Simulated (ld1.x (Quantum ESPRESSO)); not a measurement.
Before and after: ultrasoft potential for plutonium (Pu)

Pu, ultrasoft, made with ld1.x (Quantum ESPRESSO) 7.5 (revPBE, scalar-relativistic). Core [Xe] 4f14 5d10, reference 5f6 6s2 6p6 6d0 7s1 7p0 (charge +1). Waves: 6s (bound): rcut 1.95, rcutus 2.60 bohr; 7s (bound): rcut 1.95, rcutus 2.60 bohr; 6p (bound): rcut 2.70, rcutus 3.70 bohr; 7p (bound, empty): rcut 2.70, rcutus 3.70 bohr; 6d (bound, empty): rcut 2.45, rcutus 3.30 bohr; 6d channel at 0.95 Ry: rcut 2.45, rcutus 3.30 bohr; 5f (bound): rcut 1.30, rcutus 1.45 bohr; 5f channel at 4.2 Ry: rcut 1.30, rcutus 1.45 bohr. Local part: all-electron potential smoothed inside 2.75 bohr (lloc = -2). Core correction: Bessel-smoothed model core inside 0.80 bohr. Augmentation charge: PSQ, inside the norm-conserving radii.

Change: all radii but the core radius scaled by about 1.10 (s 2.84, p 4.06, d 3.62, f 1.58 bohr, rcut 2.14/2.96/2.68/1.42); local potential all-electron potential smoothed inside 3.02 bohr (lloc = -2).

Cutoffs: the cutoffs (Ry, on a coarse ladder) from which the occupation-weighted sum of valence levels, in a spherical-Bessel basis at the reference potential, stays within 10 and 1 mRy of its value at 400 Ry; they do not see the model core or the augmentation charge, which bear on the density cutoff. Errors are all-electron minus pseudo energies relative to the spin-unpolarised reference configuration.

What does the change do?

The potential gets softer (70 Ry and 110 Ry → 60 Ry and 100 Ry); the number of tests that count goes from 7 to 0 (the test run of the changed file stopped, so its transferability is not established); neither file shows a bound ghost at the reference potential, the only one tested. A larger radius leaves more room for a smooth pseudo-wave, so fewer plane waves are needed.

| quantity | base | changed |
| --- | --- | --- |
| cutoff, loose | 70 Ry | 60 Ry |
| cutoff, tight | 110 Ry | 100 Ry |
| loose cutoff by channel (10 mRy a level) | s 12 Ry, p 6 Ry, f 55 Ry | s 10 Ry, p 6 Ry, f 45 Ry |
| bound ghosts | none | none |
| tests counted (converged, no solver errors) | 7 of 7 | 0 of 7 (the test run stopped) |
| lowest overlap eigenvalue by channel | s 0.07, p 0.73, d 0.30, f 0.55 | s 0.09, p 0.73, d 0.22, f 0.29 |

Base: These tests converged, but a pseudo level misses the all-electron one widely, so the file describes the atom poorly there or has found another state: 5f5 6s2 6p6 6d0 7s0 7p0: empty 7p by 8.7 eV (a node warning on the way).

Cost: of two timed runs behind this, the shorter needed 1.8 s of wall time and the longer 4.8 s, on one thread (processor not recorded).
